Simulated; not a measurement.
Effect of the nuclear size on the dubnium ion Db+, [Rn] 5f14 6d2 7s2. All-electron calculation, Dirac Kohn-Sham, relativistic LDA (MacDonald-Vosko exchange, VWN5 correlation), spin-unpolarised, spherical densities, finite nucleus; open shells fill j = l - 1/2 first; Fermi nuclear charge, rms radius 5.96 fm. Program: a radial shooting solver on a logarithmic mesh with Libxc functionals. The rms radius is varied about that value; shifts are against it.

\begin{tabular}{lrrrrrrrrr}
rms radius (fm) & total energy shift (eV) & density at nucleus (e/bohr^3) & 1s1/2 shift (meV) & 2s1/2 shift (meV) & 6s1/2 shift (meV) & 6p1/2 shift (meV) & 7s1/2 shift (meV) & 6d3/2 shift (meV) & 7p1/2 (empty) shift (meV) \\ \hline
5.358 & -246 & 1.998e+07 & -90300 & -17600 & -68.5 & -2.89 & -6.40 & 4.13 & 1.19 \\
5.501 & -188 & 1.957e+07 & -69100 & -13500 & -52.3 & -2.21 & -4.89 & 3.16 & 0.908 \\
5.9599 & 0 & 1.839e+07 & 0.000 & 0.000 & 0.000 & 0.000 & 0.000 & 0.000 & 0.000 \\
6.4069 & 187 & 1.737e+07 & 68400 & 13300 & 51.8 & 2.22 & 4.84 & -3.13 & -0.897 \\
7.1102 & 486 & 1.601e+07 & 178000 & 34700 & 135 & 5.83 & 12.6 & -8.15 & -2.33 \\
\end{tabular}

Slopes of the eigenvalues against <r^2> in GHz/fm^2, as finite differences over the two radii next to the reference (eigenvalue slopes, not the field-shift constants of lines): 1s1/2 3080000, 2s1/2 601000, 6s1/2 2330, 6p1/2 99.3, 7s1/2 218, 6d3/2 -141, 7p1/2 (empty) -40.4.

Timing: 5 timed runs behind this took 0.32 to 0.39 s of wall time each (median 0.33 s), on one thread (processor not recorded).
